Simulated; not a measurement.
Consider the ligand exchange at the Si–C bond: `N=C[SiH2]F` + H–F → `F[SiH2]F` + `C=N`.

Computed with an electronic-structure code on PBE0-D4/def2-TZVP structures; ΔE is electronic, products minus reactants. CCSD(T)/CBS is the MP2 limit (def2-TZVPP, def2-QZVPP) plus CCSD(T) − MP2 in def2-TZVPP, frozen cores. This one scheme is used for every species. Functionals use def2-TZVPP. Each species was taken in one conformer, which may not be the lowest.

```tsv
level	ΔE (kJ/mol)
PBE0-D4	-150.6
r2SCAN0-D4	-162.2
CAM-B3LYP-D4	-166.8
PBE0	-154.3
BHLYP	-174.7
HF/def2-SVP	-170.0
MP2/def2-QZVPP	-162.5
CCSD/CBS(def2)	-163.3
```

(1) What does CCSD(T)/CBS give? (An estimate is asked.)

Largest T1 diagnostic among the species: 0.012.

## Answers

(1) Computed: -159.4 kJ/mol. The listed levels differ from it by 8.8, -2.8, -7.4, 5.1, -15.3, -10.6, -3.1, -3.9 kJ/mol.

At CCSD(T), def2-SVP lies +3.2 kJ/mol from the extrapolated value and def2-TZVPP −1.8 kJ/mol. From BLYP to BHLYP (50 % exact exchange), in def2-TZVPP and without D4, ΔE moves by −10.1 kJ/mol.

CCSD(T)/CBS has its own doubt, a few kJ/mol and more with outer-core shells, so smaller differences from it don't rank the levels.

Wall times of runs on species here (2 to 8 atoms): CCSD(T)/def2-SVP single point (4 runs), 0.15 to 2.9 s each on 2 to 4 threads; MP2/def2-QZVPP single point, 21 s on 2 threads. They ran on Arm Neoverse V1 or Arm Neoverse V2 (where recorded). Some hosts were shared, and the program was a development build.
